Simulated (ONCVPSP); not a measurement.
## Hardness and transferability of assorted potentials

Generated with ld1.x 7.5 (TM, RRKJ, ultrasoft, PAW), atompaw 4.2 or ONCVPSP 4.0.1. The cutoff is in Ry: for ld1.x and atompaw files where the sum of valence levels is converged to 10 mRy in a Bessel basis, for ONCV files where the hardest occupied wave has 1 mHa per electron of residual kinetic energy. The error is the largest all-electron minus pseudo excitation energy over each file’s own four to seven test configurations (ionisations up to +4, promotions, holes and added fractions of an electron), all of which were solved. The labels leave out finer settings (local radius, basis sizes, second energies), which also bear on the numbers. Spin-polarised tests are not counted. The rows are a selection from randomly drawn settings: files with unsolved tests, undetermined cutoffs or missed reference levels are left out.

A true bound ghost makes a file unfit for plane-wave use even where its test errors are small: the radial tests pick states by their node count and pass the ghost by.

```tsv
element	potential	cutoff (Ry)	largest error (meV)	bound ghosts
Mn	ONCV, LDA (Perdew-Wang 92), scalar-relativistic, rc 1.30/1.45/1.25 (spd), local smoothed, core correction yes, reference 3s2 3p6 3d5 4s1 4p1, qcut 9.7/10.4/11.9, projectors 2/2/1	112	+0.5	none
Fe	ONCV, PBE, scalar-relativistic, rc 1.76/1.05/1.05 (spd), local d, core correction no, reference 3s2 3p6 3d6 4s2, qcut 11.1/14.7/12.9, projectors 2/1/0	144	-18	none
Rh	ONCV, PBE, non-relativistic, rc 1.50/1.25/1.30 (spd), local smoothed, core correction yes, reference 4s2 4p6 4d7, qcut 9.1/6.4/7.8, projectors 3/2/2	139	-1.8	none
Fr	ONCV, PBEsol, scalar-relativistic, rc 3.35/4.00/3.80 (spd), local smoothed, core correction no, reference 6s2 6p6 7s0.75 7p0.25, qcut 3.7/3.1/2.6, projectors 2/2/2	6	-0.3	none
Ra	ONCV, PBE, scalar-relativistic, rc 2.55/3.30/2.55 (spd), local d, core correction yes, reference 6s2 6p6 7s0.5, qcut 4.7/4.9/3.7, projectors 2/2/0	16	-25	none
Ac	ONCV, PBEsol, non-relativistic, rc 3.15/2.40/2.85/3.40 (spdf), local smoothed, core correction no, reference 6s2 6p6 6d1 7s0.5, qcut 3.6/3.5/4/3.7, projectors 2/1/2/1	43	+55	none
```

(1) Fill in the row for F: ONCV, PBE, scalar-relativistic, rc 0.65/1.65/1.70 (spd), local smoothed, core correction yes, reference 2s2 2p5, qcut 10.8/9.8/6.1, projectors 2/3/2.

(2) Fill in the row for Ge: ONCV, BLYP, scalar-relativistic, rc 1.85/2.20/1.10/2.00 (spdf), local d, core correction no, reference 3d10 4s2 4p1, qcut 3.1/3.1/16.6/5.9, projectors 2/1/0/2.

(3) Fill in the row for Te: ONCV, PBEsol, scalar-relativistic, rc 1.35/1.20/1.45 (spd), local smoothed, core correction yes, reference 4s2 4p6 4d10 5s1.5 5p4.5, qcut 10.6/9.6/12.7, projectors 2/2/2.

Results:

(1) cutoff 108 Ry, largest error +1502 meV, bound ghosts: d.

(2) cutoff 210 Ry, largest error -3.1 meV, bound ghosts: s, p.

(3) cutoff 99 Ry, largest error -5.1 meV, bound ghosts: none.

Cost: 9 timed runs behind this took 1.9 to 4.7 s of wall time each (median 3.2 s), on one thread (processor not recorded).
